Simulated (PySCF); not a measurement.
Compound: C7H13P.
InChI=1S/C7H13P/c1-6(2)8(3)7-4-5-7/h7H,1,4-5H2,2-3H3

Torsions of this conformer, `[CH2:1]=[C:2]([CH3:3])[P:4]([CH3:5])[CH:6]1[CH2:7][CH2:8]1`: C1–C2–P4–C5 -19°, C2–P4–C6–C7 -96°.

The closed-shell ground state was solved at several levels (PySCF, density fitting, gas phase, non-relativistic). Isolated species at its PBE0-D3(BJ)/def2-SVP geometry (one conformer only).

```tsv
level	basis functions	HOMO (eV)	LUMO (eV)	gap (eV)	dipole (D)
wB97X-D/pcSseg-1	208	-8.11	1.89	10.00	1.20
CAM-B3LYP/def2-SVPD	268	-7.55	1.13	8.68	1.19
```

(1) Estimate the row for PBE0/pcSseg-1, a basis of 208 functions; the other rows only guide the guess.

(2) Over all these levels, which gives the widest orbital gap and which the narrowest?

(3) How far do the dipole and the HOMO energy spread over the levels?

Results:

(1) HOMO -6.30 eV, LUMO 0.12 eV, gap 6.42 eV, dipole 1.19 D.

(2) wB97X-D/pcSseg-1 (range-separated hybrid) has the widest, 10.00 eV, and PBE0/pcSseg-1 (global hybrid, 25 % exact exchange) the narrowest, 6.42 eV. The two share the basis. From the narrowest to the widest the HOMO moves by -1.81 eV and the LUMO by +1.77 eV.

(3) The dipole runs from 1.19 to 1.20 D (mean 1.19 D) and the HOMO from -8.11 to -6.30 eV.

Wall-clock times with 21 atoms in the input: PBE0/pcSseg-1 NMR shielding, 36 s; wB97X-D/pcSseg-1 NMR shielding, 46 s; TDDFT CAM-B3LYP/def2-SVPD, 2.9 min. They ran on one thread of Arm Neoverse V1. Each time covers all that its run computed. The hosts were shared with other jobs, which can slow a run.
